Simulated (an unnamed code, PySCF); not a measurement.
System: CsCl, net charge 0, singlet state. 
Coordinates optimised at B3LYP-D3(BJ)/def2-TZVP (unnamed code):
```
Cl
Cs 1 2.9596
```

Property: vertical ionisation energy (to the doublet state of charge +1; each state is the SCF solution reached for its spin), in eV. Correlated levels leave the core frozen unless marked. Open shells are spin-unrestricted. No spin-orbit coupling. The frozen core is the preceding noble-gas configuration, with the filled d and f shells of earlier blocks. The outer core of K, Ca and their heavier congeners is not correlated, a term that matters for these elements. Past Kr the def2 sets carry scalar-relativistic core potentials. CBS marks a two-point X^-3 extrapolation of the correlation energy; Hartree-Fock from the larger set.

```
level                                 program  vertical ionisation energy (eV)
------------------------------------  -------  -------------------------------
SVWN5/def2-TZVPD                      unnamed                             8.91
PBE/def2-TZVPD                        unnamed                             8.59
r2SCAN/def2-TZVPD                     unnamed                             8.55
B3LYP/def2-TZVPD                      unnamed                             8.57
PBE0/def2-TZVPD                       unnamed                             8.50
BHLYP/def2-TZVPD                      unnamed                             8.31
CAM-B3LYP/def2-TZVPD                  unnamed                             8.53
wB97M-V/def2-TZVPD                    unnamed                             8.52
wB97X-V/def2-TZVPD                    unnamed                             8.50
CCSD/def2-SVPD                        unnamed                             8.13
CCSD/def2-TZVPPD                      unnamed                             8.21
CCSD/def2-QZVPPD                      unnamed                             8.34
CCSD/CBS(def2-TZVPPD,def2-QZVPPD)     unnamed                             8.42
CCSD(T)/def2-SVPD                     unnamed                             8.18
CCSD(T)/def2-TZVPPD                   unnamed                             8.29
CCSD(T)/def2-QZVPPD                   unnamed                             8.42
CCSD(T)/CBS(def2-TZVPPD,def2-QZVPPD)  unnamed                             8.52
```

For comparison, minus the highest occupied orbital energy (PySCF): 6.03 eV at PW6B95/def2-TZVPD, 4.78 eV at TPSS/def2-TZVPD, 6.67 eV at MN15/def2-TZVPD.
